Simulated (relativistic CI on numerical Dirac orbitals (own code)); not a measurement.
Ac L: q coefficients and field-shift factors

Calculated at this level of theory: Dirac-Coulomb-Breit CI, separate exchange-only KLI orbitals for each configuration, derivatives by finite differences, unscaled Slater integrals, QED left out (own radial code, finite nucleus).

CI space (outside the closed core [Ar] 3d10 4s2): 4p6.4d4, 4p6.4d3.4f, 4p5.4d5, 4p6.4d2.4f2, 4p6.4d2.5s2. Levels of other configurations are missing.

With x = (α/α₀)² − 1 an excitation energy changes as ω = ω₀ + qx; K = 2q/ω₀ is the relative enhancement. Terms are leading LS components, so labels can repeat. The field-shift factor is F = δν/δ⟨r²⟩ for the transition from the lowest level.

Lowest level 4p6.4d4 3P_0.

```csv
Level,ω₀ (cm⁻¹),q (cm⁻¹),K,F (GHz/fm²)
4p6.4d4 5D_1,353390,404200,2.29,24.7
4p6.4d4 3F_4,410473,401700,1.96,25.4
4p6.4d4 5D_2,421631,412400,1.96,26.1
4p6.4d4 3F_3,435642,409100,1.88,26.2
4p6.4d4 5D_0,744761,807000,2.17,49.9
4p6.4d4 5D_2,745233,798900,2.14,49.5
4p6.4d4 3H_4,761939,807200,2.12,50.1
4p6.4d4 5D_3,767842,808300,2.11,50.3
4p6.4d4 3H_5,788424,803100,2.04,50.3
4p6.4d4 1I_6,804764,802400,1.99,50.6
4p6.4d4 3D_1,805730,811600,2.01,51
4p6.4d4 3F_3,819569,801900,1.96,50.8
4p6.4d4 3G_4,826230,806600,1.95,51.1
```

At this charge energies of transitions that change n are usually good to better than 1 %, and those within a shell (Δn = 0) to a few per cent.
